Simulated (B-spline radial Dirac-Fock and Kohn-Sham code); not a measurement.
Total and shell-resolved photoionisation of Pa²⁺

System: protactinium as Pa²⁺ in the configuration [Rn] 5f2 6d1.

Input of the calculation (task.json; shells as n, l, electrons):

```json
{"items": [{
  "Z": 91,
  "q": 2,
  "cfg": [[1, 0, 2], [2, 0, 2], [2, 1, 6], [3, 0, 2], [3, 1, 6], [3, 2, 10], [4, 0, 2], [4, 1, 6], [4, 2, 10], [4, 3, 14], [5, 0, 2], [5, 1, 6], [5, 2, 10], [5, 3, 2], [6, 0, 2], [6, 1, 6], [6, 2, 1]],
  "A": 231,
  "rrms": 5.6995,
  "do": ["binding", "quiet", "photo", "scan"],
  "hv": [35.9, 40.81, 45.7, 48.0, 58.0, 291.0, 300, 1486.9, 2260.0, 5414.7, 12000, 21100.0, 30000, 64300.0, 100000, 150000]
}]}
```

Command: `python xray_run.py task.json out`

These are calculated numbers from a B-spline atomic structure program; the model is independent-particle photoionisation in a Dirac-Hartree-Slater potential with a Latter tail, all multipoles, thresholds from Dirac-Fock ΔSCF.

Computed thresholds (eV): K 112612.4, L1 21132.9, L2 20331.9, L3 16749.3, M1 5390.9, M2 5029.8, M3 4199.4, M4 3629.1, M5 3462.0, N1 1410.5, N2 1248.0, N3 1030.8, N4 770.5, N5 730.4, N6 386.4, N7 376.4, O1 331.4, O2 266.8, O3 216.9, O4 119.3, O5 111.8, O6 18.81, O7 18.20, P1 66.47, P2 46.05, P3 37.46, P4 17.15, P5 16.77.

```
photon energy (eV)  total (b)  K (%)  L (%)  M (%)  N (%)  O (%)  P (%)
              35.9  6.626e+06      –      –      –      –   85.0   15.0
             40.81  9.450e+06      –      –      –      –   61.7   38.3
              45.7  8.179e+06      –      –      –      –   69.2   30.8
                58  6.953e+06      –      –      –      –   64.0   36.0
               291     688800      –      –      –      –   87.3   12.7
               300     667900      –      –      –      –   87.5   12.5
            1486.9  1.303e+06      –      –      –   89.2   10.0    0.7
              2260     542000      –      –      –   87.3   11.7    0.9
            5414.7     304300      –      –   76.2   19.8    3.6    0.4
             12000      41510      –      –   75.7   19.6    4.1    0.5
             21100      31760      –   69.8   22.7    5.9    1.3    0.2
             30000      14950      –   74.7   19.0    5.0    1.1    0.2
             64300       1989      –   75.4   18.4    4.9    1.2    0.2
            100000      603.1      –   75.5   18.3    4.9    1.2    0.2
            150000      894.8   77.5   17.0    4.1    1.1    0.3    0.0
```
